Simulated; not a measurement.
Minus the highest occupied eigenvalue (eV) across the periodic table, ions of charge +3 in their NIST ground configurations, period by period with the f blocks last; some elements are not shown. Calculated with a radial shooting solver on a logarithmic mesh with Libxc functionals: scalar-relativistic Kohn-Sham, PBE, spin-unpolarised, spherical densities, finite nucleus; Fermi nuclear charge, rms radius of each element as measured or else 0.836 A^(1/3) + 0.57 fm.

B 231.38  C 56.106  N 68.125  O 64.957  F 72.761  Ne 80.549
Mg 96.216  Al 104.14  Si 39.488  P 45.613  S 40.275  Cl 45.114  Ar 49.939
K 54.784  Ca 59.667  Sc 64.603  Ti 34.691  V 36.955  Cr 39.121  Mn 41.203  Fe 43.215  Co 45.166  Ni 47.063  Cu 48.912  Zn 50.718  Ga 52.485  Ge 40.455  As 44.431  Se 36.415  Br 39.888  Kr 43.323
Rb 46.745  Sr 50.171  Zr 28.202  Nb 30.596  Mo 32.906  Tc 35.154  Ru 37.352  Rh 39.511  Pd 41.639  Ag 43.741  Cd 45.823  In 47.888  Sn 35.960  Sb 38.905  Te 31.608  I 34.295  Xe 36.936
Cs 39.550  Ba 42.149  Lu 36.208  Hf 27.127  Ta 29.129  W 31.109  Re 33.061  Os 34.985  Ir 36.886  Pt 38.766  Au 40.629  Hg 42.479  Tl 44.319  Pb 37.472  Bi 39.980  Po 29.985  At 32.307  Rn 34.585
Fr 36.828  Ra 39.046  Lr 37.579  Rf 27.990  Db 27.332  Sg 29.103  Bh 30.844  Hs 33.410
La 44.744  Ce 28.646  Pr 29.790  Nd 30.784  Pm 31.655  Sm 32.422  Eu 33.099  Gd 33.697  Tb 34.224  Dy 34.687  Ho 35.091  Er 35.442  Tm 35.743  Yb 35.997
Ac 41.248  Th 22.700  Pa 24.275  U 25.726  Np 27.079  Pu 28.354  Am 29.563  Cm 30.714  Bk 31.816  Cf 32.871  Es 33.885  Fm 34.861  Md 35.800  No 36.706

Cost: 102 timed runs behind this took 0.04 to 5.2 s of wall time each (median 0.16 s), on one thread (processor not recorded).
